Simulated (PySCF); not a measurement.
## Two-component Hartree-Fock for Am⁷⁷⁺ (americium, charge +77)

Start: [Ar]. Calculated with PySCF 2.14 in an even-tempered Gaussian basis (17 s from 31 bohr⁻², ratio 2.4; 15 p from 40 bohr⁻², ratio 2.4; 4 d from 140 bohr⁻², ratio 2.6; 4 f from 210 bohr⁻², ratio 2.6): generalised Hartree-Fock with the X2C-1e Hamiltonian and a Gaussian nucleus; one run each with spin-orbit coupling (SO) switched off, then screened by Boettger's factors.

| spinor shell | electrons | ε, spin-free (eV) | ε, screened SO (eV) | weight of nominal j (screened SO) | rms radius, screened SO (bohr) |
| --- | --- | --- | --- | --- | --- |
| 1s1/2 | 2 | -132670.5 | -132580.5 | 1.000 | 0.0145 |
| 2s1/2 | 2 | -30659.2 | -30632.3 | 1.000 | 0.0584 |
| 2p1/2 | 2 | -26447.7 | -29837.6 | 1.000 | 0.0487 |
| 2p3/2 | 4 | -26447.7 | -25274.3 | 1.000 | 0.0583 |
| 3s1/2 | 2 | -12044.5 | -12036.5 | 1.000 | 0.143 |
| 3p1/2 | 2 | -10819.0 | -11713.0 | 1.000 | 0.134 |
| 3p3/2 | 4 | -10819.0 | -10499.0 | 1.000 | 0.150 |

| quantity | spin-free | screened SO |
| --- | --- | --- |
| E (hartree) | -22943.94233 | -23045.23684 |
| M_J | 0 | 0 |
| ⟨J²⟩ | 0.000 | 0.000 |
| ⟨L²⟩ | 0.000 | 0.182 |
| ⟨S²⟩ | 0.000 | 0.182 |

Breit and QED terms are absent; they matter most for the inner s and p1/2 levels.

Densities and radii are taken from the X2C orbitals without a picture-change correction, which distorts them close to the nucleus.

Without spin-orbit coupling the j labels of p, d and f shells carry no meaning; the spin-free column gives the mean over the occupied spinors of each nl shell.
